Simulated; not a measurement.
Results of a calculation; reference values are marked as such.
Polarisability of the radon ion Rn6+, [Hg], at imaginary frequency. Code: a radial shooting solver on a logarithmic mesh with Libxc functionals. Model: scalar-relativistic Kohn-Sham, LB94 model potential, spin-unpolarised, spherical densities, finite nucleus; Fermi nuclear charge, rms radius 5.6915 fm. Response by self-consistent Sternheimer equations with the Hartree and adiabatic LDA kernel, the relativistic mass of each level held fixed and spin-orbit coupling left out.

w (hartree),alpha1(iw) (bohr^3),alpha2(iw) (bohr^5)
0.00266,4.381,7.121
0.0143,4.380,7.121
0.0360,4.375,7.118
0.0697,4.360,7.109
0.118,4.323,7.088
0.186,4.242,7.039
0.280,4.082,6.939
0.413,3.800,6.739
0.605,3.361,6.358
0.892,2.779,5.678
1.35,2.129,4.604
2.12,1.478,3.217
3.59,0.8568,1.831
6.94,0.3571,0.7518
17.5,0.09053,0.1597

Static values: alpha1 = 4.381 bohr^3 (0.6492 angstrom^3; uncoupled 7.936), alpha2 = 7.121 bohr^5, alpha3 = 29.21 bohr^7. C6 = 20.00, C8 = 191.9, triple-dipole C9 = 58.56 atomic units. One-pole (London) frequency 4 C6 / (3 alpha1^2) = 1.389 hartree, against 3.495 for minus the highest occupied eigenvalue.

The calculation behind this took 0.96 s of wall time on one thread (processor not recorded).
